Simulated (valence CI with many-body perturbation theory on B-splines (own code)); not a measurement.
The numbers below are computed, except where a source is named.
**Lr³⁷⁺: magnetic and hyperfine properties of the levels**

Level of theory: valence CI with perturbative core correlation (CI+MBPT): six valence electrons over a frozen Dirac-Fock core [Kr] 4d10 4f14, a basis of 9 s, 9 p, 8 d, 6 f, 3 g, 1 h functions for each j, with the one-electron correlation potential Σ1, the two-electron term Σ2, the three-electron term Σ3, Breit, model QED; selected CI, second order for the rest, scaled by the run's own slope (own B-spline code, finite nucleus).

The last digits are not significant, and no measured levels were compared; by estimate large intervals hold to a few tenths of a per cent, small ones and those within an open d or f shell to about a per cent. Among the levels kept, up to 340 cm⁻¹ of a level comes from second order outside the variational space, and about a tenth of that is noise between levels of different J, which matters for small intervals. The list stops below the first excitations out of the core.

A/g_I is the dipole constant over the nuclear g factor μ/I (μ in nuclear magnetons, uniformly magnetised nucleus), B/Q the quadrupole constant per barn. Both hold the static response of the core; the bare values leave it out. Large factors of s and p1/2 electrons are usually good to 5 to 10 %; those of open d and f shells near neutrality can be off by tens of per cent, and small factors of p3/2, d and f electrons come from cancelling terms and can be off by a factor of two or in sign, in half-filled shells by more. B is blank for J = 1/2, where it vanishes, and for nearly pure S terms. Energies count from the lowest level. Levels with J = 0 are left out.

Levels are named by their leading jj configuration (3d3/2^4 stands for four electrons in 3d with j = 3/2), which in mixed levels can hold well under half, so a name can repeat and another be missing.

```
                         Level  E (cm⁻¹)      g  A/g_I (MHz)  A/g_I bare  B/Q (MHz/b)  B/Q bare
    (5s^2 5p1/2^2 5p3/2^2) J=2         0  1.337        51300       47200         9620      9240
(5s^2 5p1/2^2 5p3/2 5d3/2) J=2   1113200  1.048        39700       36900        -2310     -2310
(5s^2 5p1/2^2 5p3/2 5d3/2) J=1   1134900  1.114        34900       32100       -55300    -52200
(5s^2 5p1/2^2 5p3/2 5d3/2) J=3   1137400  1.095        38300       35500       131000    124000
      (5s^2 5p1/2 5p3/2^3) J=1   1183600  1.498      -212000     -208000       -61700    -58900
      (5s^2 5p1/2 5p3/2^3) J=2   1209300  1.156       316000      303000      -133000   -127000
(5s^2 5p1/2^2 5p3/2 5d5/2) J=4   1330800  1.256        23900       22100       132000    124000
(5s^2 5p1/2^2 5p3/2 5d5/2) J=2   1355100  1.242        19200       18000       -80300    -77000
(5s^2 5p1/2^2 5p3/2 5d5/2) J=3   1417300  1.208        21200       19700        -3150     -3950
(5s^2 5p1/2^2 5p3/2 5d5/2) J=1   1439500  1.055       -26800      -24400        16200     14900
      (5s 5p1/2^2 5p3/2^3) J=2   1940400  1.489       746000      717000      -122000   -116000
      (5s 5p1/2^2 5p3/2^3) J=1   2015000  1.176      -623000     -603000       -46000    -43800
```

Time and hardware: the run behind this took 8.7 min of wall time on one thread of Intel Xeon at 2.3 GHz. The host was shared with other jobs.
